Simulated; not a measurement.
Reactions of CH$_{4}$MgS$_{2}$, SMILES `C[S][Mg][SH]`.

Computed with an electronic-structure code on PBE0-D4/def2-TZVP structures; ΔE is electronic, products minus reactants. CCSD(T)/CBS adds triple-zeta CCSD(T) − MP2 to the extrapolated MP2 energy (def2 sets, frozen cores). This one scheme is used for every species. DFT in def2-TZVPP. def2 core potentials past Kr. For In, Mg, Te, V outer-core shells are correlated without core-valence functions, which leaves a few kJ/mol of doubt a bond. Scalar relativity is left out up to krypton. Each species was taken in one conformer, which may not be the lowest.

| reaction | CCSD(T)/CBS(def2) (kJ/mol) |
| --- | --- |
| `C[S][Mg][SH]` + `[NH]=[V]([NH2])([OH])[OH]` → `C[N]=[V]([NH2])([OH])[OH]` + `[SH][Mg][SH]` | ? |
| `C[S][Mg][SH]` + `[CH3][Zn][TeH]` → `[CH3][Zn][Te]C` + `[SH][Mg][SH]` | -29 |
| `C[S][Mg][SH]` + `CCCCO` → `C[S][Mg][OH]` + `CCCCS` | -26 |
| `C[S][Mg][SH]` + `[NH2][In]([OH])[SH]` → `C[S][Mg][NH2]` + `[OH][In]([SH])[SH]` | -6 |
| `C[S][Mg][SH]` + NH₃ → `[NH2][Mg][SH]` + CH₃SH | 58 |
| `C[S][Mg][SH]` + `CB(N)S` → `[SH][Mg][SH]` + `CSB(C)N` | ? |
| `C[S][Mg][SH]` + `[OH][Zn][O][SiH3]` → `[SiH3][O][Mg][SH]` + `C[S][Zn][OH]` | -69 |
| `C[S][Mg][SH]` + `[SiH3]OBO[SiH3]` → `C[S][Mg][O][SiH3]` + `[SiH3]OBS` | ? |
| `C[S][Mg][SH]` + `OCF` → `[OH][Mg][SH]` + `CSCF` | -22 |
| `C[S][Mg][SH]` + `CCBSC` → `C[S][Mg][S]C` + `CCBS` | 24 |

(1) Fill in the missing values. (Best estimate.)

Largest T1 diagnostic: 0.030, for `[NH]=[V]([NH2])([OH])[OH]`, so its coupled-cluster energy is less sure.

Results:

(1) The calculation gave: `C[S][Mg][SH]` + `[NH]=[V]([NH2])([OH])[OH]` → `C[N]=[V]([NH2])([OH])[OH]` + `[SH][Mg][SH]`: -32.8 kJ/mol; `C[S][Mg][SH]` + `CB(N)S` → `[SH][Mg][SH]` + `CSB(C)N`: -20.6 kJ/mol; `C[S][Mg][SH]` + `[SiH3]OBO[SiH3]` → `C[S][Mg][O][SiH3]` + `[SiH3]OBS`: +43.6 kJ/mol.

Wall-clock times of runs on species here (4 to 15 atoms): PBE0-D4/def2-TZVPP single point (29 runs), 0.35 to 6 s each on 2 to 4 threads, plus one NVIDIA H100 GPU for one of the runs; PBE0-D4/def2-TZVP vibrational analysis (24 runs), 7.5 s to 4.7 min each on 2 to 4 threads, plus one NVIDIA H100 GPU for one of the runs. They ran on various AMD EPYC, Arm Neoverse and Intel Xeon processors (where recorded). Some hosts and some GPUs were shared, and the program was a development build.
